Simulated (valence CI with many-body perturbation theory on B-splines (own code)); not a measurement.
**Mc XII: calculated level list**

Level of theory: configuration interaction combined with many-body perturbation theory (CI+MBPT): four valence electrons over a frozen Dirac-Fock core [Rn] 5f14, a basis of 9 s, 9 p, 10 d, 8 f, 5 g, 3 h, 1 i functions for each j, with the one-electron correlation potential Σ1, the two-electron term Σ2, the three-electron term Σ3, Breit, model QED; selected CI, second order for the rest, scaled by the run's own slope (own B-spline code, finite nucleus).

No measured levels were compared; by estimate terms of the open shell hold to 2 to 4 % of their energy, and close levels can change places. Core correlation moves these levels by up to 16000 cm⁻¹, and in measured spectra 5 to 20 % of such shifts remained as error; rates that hang on mixing are uncertain with them. The start configuration was taken from a lighter ion of the sequence.

Levels 1 to 45 of 66, with energies above the lowest level, (6d3/2^4) J=0. "Leading %" is the weight of the configuration and term that name the level; weights of strongly mixed levels are sums over their largest components and can fall short. In the jj column 3d3/2^4 stands for four electrons in 3d with j = 3/2. Lifetimes count E1, E2, E3, M1 and M2 decay at the calculated energies, and are blank where another channel may lead or the interval is too uncertain; long ones can be off by a factor of two.

```
No.  Configuration  Term  J  E (cm⁻¹)  Leading %  Second component  Lifetime               Leading jj
  1            6d⁴    ³P  0       0.0         58       29 % 6d⁴ ⁵D                     6d3/2^4 (97 %)
  2            6d⁴    ⁵D  1     43688         61       39 % 6d⁴ ³P    457 μs     6d3/2^3 6d5/2 (98 %)
  3            6d⁴    ³F  4     58295         29       24 % 6d⁴ ³H               6d3/2^3 6d5/2 (97 %)
  4            6d⁴    ⁵D  2     58420         42       16 % 6d⁴ ³F   13.9 ms     6d3/2^3 6d5/2 (89 %)
  5            6d⁴    ³F  3     62764         28       23 % 6d⁴ ⁵D    490 ms     6d3/2^3 6d5/2 (92 %)
  6            6d⁴    ⁵D  0     98048         65       20 % 6d⁴ ¹S    156 μs   6d3/2^2 6d5/2^2 (96 %)
  7            6d⁴    ⁵D  2     98845         46       18 % 6d⁴ ³F    239 μs   6d3/2^2 6d5/2^2 (91 %)
  8            6d⁴    ³H  4    101670         40       37 % 6d⁴ ⁵D    443 μs   6d3/2^2 6d5/2^2 (97 %)
  9            6d⁴    ⁵D  3    102820         48       34 % 6d⁴ ³G    433 μs   6d3/2^2 6d5/2^2 (90 %)
 10            6d⁴    ³H  5    108500         67       32 % 6d⁴ ³G    811 μs   6d3/2^2 6d5/2^2 (99 %)
 11            6d⁴    ³P  1    110640         43       37 % 6d⁴ ³D    399 μs   6d3/2^2 6d5/2^2 (93 %)
 12            6d⁴    ¹I  6    112720         51       49 % 6d⁴ ³H    411 ms   6d3/2^2 6d5/2^2 (98 %)
 13            6d⁴    ³F  3    116060         44       25 % 6d⁴ ³D    587 μs   6d3/2^2 6d5/2^2 (95 %)
 14            6d⁴    ³D  2    116910         32       30 % 6d⁴ ³P   1.32 ms   6d3/2^2 6d5/2^2 (95 %)
 15            6d⁴    ³G  4    117410         55       38 % 6d⁴ ¹G   1.83 ms   6d3/2^2 6d5/2^2 (97 %)
 16            6d⁴    ³F  2    130590         49       28 % 6d⁴ ³P    269 μs   6d3/2^2 6d5/2^2 (94 %)
 17            6d⁴    ³F  4    135550         64       23 % 6d⁴ ¹G    853 μs   6d3/2^2 6d5/2^2 (91 %)
 18            6d⁴    ¹D  2    147020         36       35 % 6d⁴ ³P   2.03 ms   6d3/2^2 6d5/2^2 (88 %)
 19            6d⁴    ⁵D  4    157080         32       24 % 6d⁴ ¹G    180 μs     6d3/2 6d5/2^3 (90 %)
 20            6d⁴    ³F  3    157320         43       27 % 6d⁴ ⁵D    157 μs     6d3/2 6d5/2^3 (95 %)
 21            6d⁴    ³P  0    160170         61       36 % 6d⁴ ¹S    395 μs   6d3/2^2 6d5/2^2 (66 %)
 22            6d⁴    ³D  1    162330         55       26 % 6d⁴ ³P    125 μs     6d3/2 6d5/2^3 (95 %)
 23            6d⁴    ³G  5    164440         67       32 % 6d⁴ ³H    325 μs     6d3/2 6d5/2^3 (99 %)
 24            6d⁴    ³H  6    166230         51       49 % 6d⁴ ¹I    370 μs     6d3/2 6d5/2^3 (98 %)
 25            6d⁴    ³F  2    171050         49       36 % 6d⁴ ³P    191 μs     6d3/2 6d5/2^3 (90 %)
 26            6d⁴    ¹F  3    174160         36       35 % 6d⁴ ³D    263 μs     6d3/2 6d5/2^3 (96 %)
 27            6d⁴    ¹S  0    185180         78       16 % 6d⁴ ³P    366 μs     6d3/2 6d5/2^3 (61 %)
 28            6d⁴    ³P  1    187560         88        7 % 6d⁴ ³D    200 μs     6d3/2 6d5/2^3 (95 %)
 29            6d⁴    ³F  3    188520         66       28 % 6d⁴ ¹F    298 μs     6d3/2 6d5/2^3 (98 %)
 30            6d⁴    ¹G  4    190560         66       22 % 6d⁴ ³F    235 μs     6d3/2 6d5/2^3 (95 %)
 31            6d⁴    ¹D  2    193430         60       27 % 6d⁴ ³P    256 μs     6d3/2 6d5/2^3 (82 %)
 32          6d³7s    ⁵F  1    197220         57     32 % 6d³7s ³D   76.6 μs        6d3/2^3 7s (91 %)
 33          6d³7s    ⁵F  2    203780         33     25 % 6d³7s ³D   34.6 μs        6d3/2^3 7s (90 %)
 34            6d⁴    ³F  4    221210         47       22 % 6d⁴ ¹G    115 μs           6d5/2^4 (95 %)
 35            6d⁴    ¹D  2    230600         37       24 % 6d⁴ ³D    113 μs           6d5/2^4 (87 %)
 36          6d³7s    ⁵F  3    242740         75     11 % 6d³7s ³D   38.3 μs  6d3/2^2 6d5/2 7s (94 %)
 37          6d³7s    ⁵F  2    245180         48     21 % 6d³7s ⁵P   36.9 μs  6d3/2^2 6d5/2 7s (92 %)
 38          6d³7s    ⁵P  1    250540         53     32 % 6d³7s ³P   38.1 μs  6d3/2^2 6d5/2 7s (96 %)
 39          6d³7s    ⁵F  4    253840         39     38 % 6d³7s ³G   39.3 μs  6d3/2^2 6d5/2 7s (92 %)
 40          6d³7s    ³G  5    257410         43     24 % 6d³7s ³H   29.2 μs  6d3/2^2 6d5/2 7s (95 %)
 41            6d⁴    ¹S  0    258130         50       45 % 6d⁴ ³P   82.3 μs           6d5/2^4 (86 %)
 42          6d³7s    ³F  2    258490         56     22 % 6d³7s ⁵P   18.7 μs  6d3/2^2 6d5/2 7s (96 %)
 43          6d³7s    ³G  3    263460         54     33 % 6d³7s ³F   27.4 μs  6d3/2^2 6d5/2 7s (95 %)
 44          6d³7s    ³H  4    264720         45     31 % 6d³7s ¹G   26.1 μs  6d3/2^2 6d5/2 7s (96 %)
 45          6d³7s    ¹P  1    265070         35     30 % 6d³7s ³P   20.6 μs  6d3/2^2 6d5/2 7s (89 %)
```

The ionisation energy to 6d³ ⁴F3/2 of the next ion comes out as 182.98 eV. All 66 levels together are meant to be complete up to 339430 cm⁻¹.

Timing: the calculation behind this took 5.6 min of wall time on one thread of Intel Xeon at 2.3 GHz. The host was shared with other jobs.
